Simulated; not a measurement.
A set of 12 reactions (ligand exchange), with CCSD(T)/CBS values in kJ/mol:

```json
{"reaction": "`N[SiH](F)[SiH2]F` + `N[SiH2]S` → `N[SiH2]S[SiH2]F` + `N[SiH2]F`", "ΔE": "-97.9"}
{"reaction": "`[NH2][Al]([OH])[SiH2]Cl` + H–F → `[NH2][Al]([OH])[F]` + `[SiH3]Cl`", "ΔE": "-173.7"}
{"reaction": "`C[C](C)(C)[In]([F])[Cl]` + HCl → `[F][In]([Cl])[Cl]` + `CC(C)C`", "ΔE": "-106.7"}
{"reaction": "`[CH3][GaH][N]=C=O` + HCl → `O=C=[N][GaH][Cl]` + CH₄", "ΔE": "-128.1"}
{"reaction": "`C[Si](C)(F)F` + `CCO` → `CCO[Si](C)(F)F` + CH₄", "ΔE": "-120.2"}
{"reaction": "`CCS[Si](O)(O)O` + `C=CS` → `C=CS[Si](O)(O)O` + `CCS`", "ΔE": "3.6"}
{"reaction": "`O[SiH2][SiH2]Br` + CH₃OH → `CO[SiH2][SiH2]O` + HBr", "ΔE": "17.6"}
{"reaction": "`[SiH3]O[CH2][ZnH]` + `N=C=O` → `O=C=N[SiH3]` + `O[CH2][ZnH]`", "ΔE": "10.1"}
{"reaction": "`N[SiH2][SiH](O)S` + `[AlH2][SH]` → `N[SiH2][S][AlH2]` + `O[SiH2]S`", "ΔE": "-85.0"}
{"reaction": "`B[Si](O)(F)[SiH3]` + `OC[AsH2]` → `B[AsH]CO` + `O[SiH](F)[SiH3]`", "ΔE": "-57.8"}
{"reaction": "`[OH][In]([F])[SH]` + H₂S → `[F][In]([SH])[SH]` + H₂O", "ΔE": "-65.3"}
{"reaction": "`O[B-]1(O)OC=CC=[O+]1` + `C[SiH2]O` → `C[SiH2]OB(O)O` + `O=C/C=C\\O`", "ΔE": "-44.7"}
```

Gas-phase electronic energies from the program, PBE0-D4/def2-TZVP geometries. CBS: MP2 limit from def2 TZ/QZ plus the TZ coupled-cluster correction, frozen cores. This one scheme is used for every species. DFT in def2-TZVPP. def2 core potentials past Kr. For As, Br, Ga, In outer-core shells are correlated without core-valence functions, which leaves a few kJ/mol of doubt a bond. Scalar relativity is left out up to krypton. One conformer a species, not always the lowest.

Give the mean, mean absolute and largest difference (level minus CCSD(T)/CBS, kJ/mol) for: PBE-D4, r2SCAN-D4, PBE0-D4, ωB97X-V, ωB97M-V, B2PLYP, r2SCAN, HF/def2-TZVPP, CCSD/def2-TZVPP, MP2/def2-QZVPP, SCS-MP2/def2-QZVPP, HF/CBS(def2), MP2/CBS(def2), CCSD/CBS(def2). (Best estimate.)

The calculation gave: 
```tsv
level	mean	mean absolute	largest
PBE-D4	5.9	7.1	22.7
r2SCAN-D4	-0.8	2.8	-8.9
PBE0-D4	2.5	6.6	17.0
ωB97X-V	0.1	4.2	-15.6
ωB97M-V	-1.4	2.9	-12.1
B2PLYP	-2.9	4.5	-12.8
r2SCAN	-1.1	3.2	-11.2
HF/def2-TZVPP	-11.9	13.2	-57.2
CCSD/def2-TZVPP	-1.3	2.9	-8.6
MP2/def2-QZVPP	-3.3	4.4	-11.2
SCS-MP2/def2-QZVPP	-3.9	4.4	-13.3
HF/CBS(def2)	-12.6	13.7	-58.0
MP2/CBS(def2)	-3.0	4.7	-11.5
CCSD/CBS(def2)	-1.1	1.7	-6.5
```

The largest T1 diagnostic in the set is 0.018, for `O=C/C=C\O` (customary mark 0.02).

CCSD(T)/CBS is a level of theory with its own doubt, and the functionals carry their triple-zeta basis error, so these figures describe this set and don't rank the functionals.

Wall times of runs on species here (2 to 16 atoms): PBE-D4/def2-TZVPP single point (46 runs), 0.2 to 4.2 s each on 2 to 4 threads, plus one NVIDIA H100 GPU for 7 of the runs; B97M-V/def2-TZVPP single point (34 runs), 0.45 to 21 s each on 2 to 4 threads, plus one NVIDIA H100 GPU for one of the runs; MP2/def2-QZVPP single point (31 runs), 3.7 to 41 s each on 2 to 4 threads, plus one NVIDIA H100 GPU for 7 of the runs; PBE0-D4/def2-TZVP vibrational analysis (34 runs), 0.8 s to 5 min each on 2 to 4 threads, plus one NVIDIA H100 GPU for one of the runs. They ran on various AMD EPYC, Arm Neoverse and Intel Xeon processors (where recorded). Some hosts and some GPUs were shared, and the program was a development build.
